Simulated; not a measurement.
Input:

Input:
```yaml
crystal:
  periodic: [false, false, false]
  atoms:
    - {symbol: Si, position_ang: [-0.09722138, 0.00181124, 0.01260638]}
    - {symbol: Cl, position_ang: [1.88649332, 0.12328809, 0.07675079]}
    - {symbol: H, position_ang: [-0.47878837, -1.02328962, -1.04155358]}
    - {symbol: H, position_ang: [-0.64922838, 1.33118039, -0.34107346]}
    - {symbol: H, position_ang: [-0.64571291, -0.37518496, 1.30769785]}
basis:
  gaussian:
    orbitals: def2-TZVP
hamiltonian:
  xc: b3lyp
  dispersion: d3bj
total_charge: -1
magnetization: {spin_polarized: true, initial_magnetization: 1}
relax: {f_tol: 0.002, max_steps: 150}
```

### Question
What final total energy does it print?

### Answer
-751.58898 Eh (B3LYP-D3(BJ)/def2-TZVP). The basis has 92 functions.
